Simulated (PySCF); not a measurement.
Isomers of C4H6O4, one GFN2-xTB conformer each. Single-point energies are computed at PBE0/pcSseg-1 (PySCF, gas phase, no added dispersion term), electronic only.

**Question.** Rank them by PBE0/pcSseg-1 energy, lowest first (kJ/mol).
A. `[CH3:1][O:2][C:3](=[O:4])[C:5](=[O:6])[O:7][CH3:8]` with C1–O2–C3–O4 0°, O2–C3–C5–O6 0°, C3–C5–O7–C8 180° (dimethyl oxalate)
B. `[O:1]=[CH:2][O:3][CH2:4][CH2:5][C:6](=[O:7])[OH:8]` with O1–C2–O3–C4 1°, C2–O3–C4–C5 -76°, O3–C4–C5–C6 -174°, C4–C5–C6–O7 2°, C5–C6–O8–H 180°

**Answer.** B (0.0), A (65.3).

As drawn, the lower has an O–H bond, which the higher lacks. GFN2-xTB itself gives, in the same order: 0.0, 40.2. Both levels put the same isomer lowest.

**Question.** Which frontier levels, dipoles and rotational constants go with these structures?

**Answer.** 
| SMILES | HOMO (eV, PBE0/pcSseg-1) | LUMO (eV) | dipole (D) | A, B, C (MHz) |
| --- | --- | --- | --- | --- |
| O=COCCC(=O)O | -8.38 | 0.03 | 2.01 | 4960, 983.3, 916.8 |
| COC(=O)C(=O)OC | -7.90 | -1.59 | 0.01 | 5384, 1243, 1023 |

Run times: of two timed runs behind this (PBE0/pcSseg-1 NMR shielding; inputs of 14 atoms), the shorter took 28 s of wall time and the longer 53 s, on one thread (processor not recorded).
